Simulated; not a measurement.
Consider the ligand exchange at a B–C bond: `C#CBCC` + NH₃ → `C#CBN` + ethane.

Program: an electronic-structure code. Geometries: PBE0-D4/def2-TZVP. ΔE: electronic, gas phase. CCSD(T)/CBS is the MP2 limit (def2-TZVPP, def2-QZVPP) plus CCSD(T) − MP2 in def2-TZVPP, frozen cores. This one scheme is used for every species. DFT in def2-TZVPP. One conformer a species, not always the lowest.

```csv
level,ΔE (kJ/mol)
CAM-B3LYP,-147.1
SCS-MP2/def2-TZVPP,-141.6
```

Question: What does CCSD(T)/CBS give? (Best estimate.)

Answer: Computed: -137.2 kJ/mol. The listed levels differ from it by -9.9, -4.4 kJ/mol.

Largest T1 diagnostic among the species: 0.014.

At CCSD(T), def2-SVP lies −21.5 kJ/mol from the extrapolated value and def2-TZVPP −2.3 kJ/mol. Leaving LDA and LC-ωPBE aside and taking each functional with its dispersion term where it has one, the values, not all of them listed here, spread over 9.6 kJ/mol, from CAM-B3LYP-D4 to B97M-V. LDA lies −4.9 kJ/mol from PBE without D4.

CCSD(T)/CBS has its own doubt, a few kJ/mol and more with outer-core shells, so smaller differences from it don't rank the levels.

Wall times of runs on species here (4 to 12 atoms): CCSD(T)/def2-SVP single point (4 runs), 0.5 to 4.7 s each on 2 to 4 threads; CCSD(T)/def2-QZVPP single point (2 runs), 10 s to 4.8 min each on 2 threads. They ran on AMD EPYC 7R13 or Arm Neoverse V1 (where recorded). Some hosts were shared with other jobs. The program was a development build.
